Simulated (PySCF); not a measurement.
Several molecules and their computed UV-vis stick spectra, shuffled. The calculation used TDDFT PBE0/def2-SVPD, vertical, gas phase, core orbitals frozen in the response (PySCF 2.14.0, density-fitted response routines). Geometries: GFN2-xTB; one conformer of each isolated species. Triplets are in the Tamm–Dancoff approximation.

A. `CC1CC1`
B. `C#C/C=C\C=C/C#N`
C. `CCCPC`
D. `C(=C/CF)/C(Cl)Cl`
E. `NC(=S)CC1CC1`

Lowest singlet levels (six at most, fewer where fewer were computed) with oscillator strengths:

1. 208 nm (f 0.142); 200 nm (f 0.000); 196 nm (f 0.000); 192 nm (f 0.069); 185 nm (f 0.004); 181 nm (f 0.001); T1 3.85 eV
2. 288 nm (f 0.661); 271 nm (f 0.000); 228 nm (f 0.079); 218 nm (f 0.000); 205 nm (f 0.000); 201 nm (f 0.017); T1 2.32 eV
3. 364 nm (f 0.000); 241 nm (f 0.177); 221 nm (f 0.111); 203 nm (f 0.003); 199 nm (f 0.022); 197 nm (f 0.024); T1 3.07 eV
4. 206 nm (f 0.028); 191 nm (f 0.077); 174 nm (f 0.026); 173 nm (f 0.118); 171 nm (f 0.029); 162 nm (f 0.017); T1 5.18 eV
5. 161 nm (f 0.014); 154 nm (f 0.006); 151 nm (f 0.010); 147 nm (f 0.001); 147 nm (f 0.013); 145 nm (f 0.012); T1 7.57 eV

Task: Match each spectrum to its molecule.

Result: 1 = D, 2 = B, 3 = E, 4 = C, 5 = A.
- A: S1 at 7.72 eV, HOMO→LUMO (97%); Löwdin shares by element: HOMO carbon 80% (atoms not listed hold the other 20%); LUMO carbon 53% (atoms not listed hold the other 47%); HOMO -7.94 and LUMO 1.02 eV; point group Cs.
- B: S1 at 4.30 eV, HOMO→LUMO (96%); Löwdin shares by element: HOMO carbon 62% or more (atoms not listed hold the other 38%); LUMO carbon 63% or more (atoms not listed hold the other 37%); HOMO -7.17 and LUMO -2.64 eV; point group Cs, 3 of its 6 listed states under f = 0.0005.
- C: S1 at 6.03 eV, HOMO→LUMO (98%); Löwdin shares by element: HOMO phosphorus 61%, carbon 22% or more, hydrogen 6% or more; LUMO carbon 24% or more, phosphorus 16%, hydrogen 10% or more (atoms not listed hold the other 50%); HOMO -6.66 and LUMO 0.46 eV.
- D: S1 at 5.95 eV, HOMO→LUMO (85%), HOMO-2→LUMO (11%); Löwdin shares by element: HOMO carbon 59% or more, chlorine 21% (atoms not listed hold the other 20%); LUMO carbon 61% or more, chlorine 12% or more (atoms not listed hold the other 27%); HOMO -8.03 and LUMO -1.36 eV.
- E: S1 at 3.41 eV, HOMO→LUMO (99%); S1 has the pattern of n→π* at C=S; HOMO -6.01 and LUMO -0.91 eV.
C and D have S1 within 0.08 eV of each other; their strongest listed levels stand at 7.16 eV (f 0.118) and 5.95 eV (f 0.142).

Run times: 5 timed runs behind this (TDDFT PBE0/def2-SVPD; inputs of 12 to 16 atoms) took 11 to 30 s of wall time each (median 24 s), on one thread of Arm Neoverse V1 or Arm Neoverse V2 (where recorded). Some hosts were shared with other jobs, which can slow a run.
